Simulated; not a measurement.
Values are calculated unless marked as measured or tabulated.
Ionisation ladder of mendelevium, from Md XLV to Md LXVI. Each ion is in the ground configuration listed by NIST, and IE = E(next ion) - E(this ion). Code: a radial shooting solver on a logarithmic mesh with Libxc functionals. Model: non-relativistic Kohn-Sham, LDA (Slater exchange, Perdew-Wang correlation), spin-unpolarised, spherical densities, point nucleus; relativity is left out, which matters for an element this heavy.

species     configuration  E (hartree)  IE, Delta-SCF (eV)  IE, NIST (eV)    kind  error (eV)
Md XLV     [Kr] 4d10 4f11  -30926.8874              2266.5           2110  theory      +156.5
Md XLVI    [Kr] 4d10 4f10  -30843.5967              2346.8           2200  theory      +146.8
Md XLVII    [Kr] 4d10 4f9  -30757.3518              2428.2           2290  theory      +138.2
Md XLVIII   [Kr] 4d10 4f8  -30668.1158              2510.6           2390  theory      +120.6
Md XLIX     [Kr] 4d10 4f7  -30575.8517              2594.0           2480  theory      +114.0
Md L        [Kr] 4d10 4f6  -30480.5231              2678.4           2580  theory       +98.4
Md LI       [Kr] 4d10 4f5  -30382.0938              2763.8           2680  theory       +83.8
Md LII      [Kr] 4d10 4f4  -30280.5279              2850.1           2760  theory       +90.1
Md LIII     [Kr] 4d10 4f3  -30175.7896              2937.4           2860  theory       +77.4
Md LIV      [Kr] 4d10 4f2  -30067.8435              3025.6           2950  theory       +75.6
Md LV       [Kr] 4d10 4f1  -29956.6547              3114.8           3050  theory       +64.8
Md LVI          [Kr] 4d10  -29842.1882              3526.9           3513  theory       +13.9
Md LVII          [Kr] 4d9  -29712.5770              3608.5           3592  theory       +16.5
Md LVIII         [Kr] 4d8  -29579.9687              3690.6           3675  theory       +15.6
Md LIX           [Kr] 4d7  -29444.3432              3773.2           3762  theory       +11.2
Md LX            [Kr] 4d6  -29305.6804              3856.4           3845  theory       +11.4
Md LXI           [Kr] 4d5  -29163.9606              3940.1           3926  theory       +14.1
Md LXII          [Kr] 4d4  -29019.1643              4024.3           4109  theory       -84.7
Md LXIII         [Kr] 4d3  -28871.2724              4109.1           4194  theory       -84.9
Md LXIV          [Kr] 4d2  -28720.2662              4194.3           4286  theory       -91.7
Md LXV           [Kr] 4d1  -28566.1274              4280.0           4371  theory       -91.0
Md LXVI              [Kr]  -28408.8385              4601.9           4720  theory      -118.1

Reference values: NIST Atomic Spectra Database (exp. = measured, semi-emp. = semi-empirical, theory = theoretical value adopted there). The ionisation energy per charge of the ion left behind rises most, in proportion, at Md LVI ([Kr] 4d10), from 56.633 to 62.980 eV. Relativity is left out here, which matters for elements this heavy. Spin polarisation and multiplet splitting are left out, so open shells lie too high by an amount that depends on their filling.

Beside tabulated values, note that spin-unpolarised runs miss the spin-polarisation part of the exchange energy of open shells.

Time and hardware: 23 timed runs behind this took 0.06 to 0.08 s of wall time each (median 0.07 s), on one thread (processor not recorded).
